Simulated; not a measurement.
Reaction: SiH2Br2 (dibromosilane, SMILES Br[SiH2]Br) → SiH2Br (SMILES Br[SiH2], doublet) + Br (doublet) (the Br-Si bond breaks)
Each species at its own B3LYP-D3(BJ)/def2-TZVP minimum.

Property: bond dissociation energy (electronic), in kcal/mol. UHF or UKS for unpaired electrons; spin-orbit terms are left out. Correlated methods leave the cores frozen (noble-gas shells, and filled d and f shells in the p block). No relativity. CBS(X,Y): correlation extrapolated as X^-3, Hartree-Fock from the larger set. A bracket is a step between two methods taken in the basis named. Double hybrids freeze cores in their MP2 part. Spin-orbit terms, left out, reach several kcal/mol for Br and I, and more for heavier atoms.

CCSD(T)/CBS(def2-TZVPP,def2-QZVPP) + [CCSDT(Q) - CCSD(T)]/def2-SVP gives 97.8 kcal/mol.

How far off this value is PBE/def2-TZVPD, in which direction, and how far these levels: r2SCAN/def2-TZVPD, B3LYP/def2-TZVPD, PBE0/def2-TZVPD, wB97M-V/def2-TZVPD, B2PLYP/def2-TZVPD, CCSD(T)/CBS(def2-TZVPP,def2-QZVPP)?

PBE gives 93.9 kcal/mol, 3.9 kcal/mol below it. Differences of the others: r2SCAN/def2-TZVPD -3.1; B3LYP/def2-TZVPD -7.9; PBE0/def2-TZVPD -3.9; wB97M-V/def2-TZVPD -1.2; B2PLYP/def2-TZVPD -5.0; CCSD(T)/CBS(def2-TZVPP,def2-QZVPP) 0.0 kcal/mol.
